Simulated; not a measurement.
The gradient vanishes at this geometry of C2H6N (point group Cs).

```xyz
9

C     -0.7589     0.3605     0.3167
C      0.6067    -0.2875     0.1799
N      1.0947    -0.5217    -1.1452
H     -1.5295    -0.2548    -0.1554
H     -0.7708     1.3448    -0.1589
H     -1.0351     0.4938     1.3657
H      1.3723     0.3080     0.7019
H      0.6308    -1.2553     0.7052
H      0.3896    -0.1877    -1.8100
```
Charge 0, spin multiplicity 2.

Question: Minimum or saddle, according to PBE0-D3(BJ)/def2-TZVP, unrestricted as run?

Answer: First-order saddle, 210i cm⁻¹. Vibrational wavenumbers (cm⁻¹): 210i, 250, 414, 742, 897, 1038 (the lowest ones). The lowest imaginary mode moves mainly H9. Stepping along it and relaxing lowers the energy by 0.38 kcal/mol: the bonds are kept (that point against this one: another conformation, C–C–N–H torsions 44° against 0°), and the point group is then C1 (minimum). The finite-difference Hessian keeps the D3 coordination weights fixed. Another start of this set ends 0.66 kcal/mol lower than the final point (same bonds; that end against this one: another conformation, C–C–N–H torsions 180° against 44°; Cs). At the final point <S²> = 0.75.
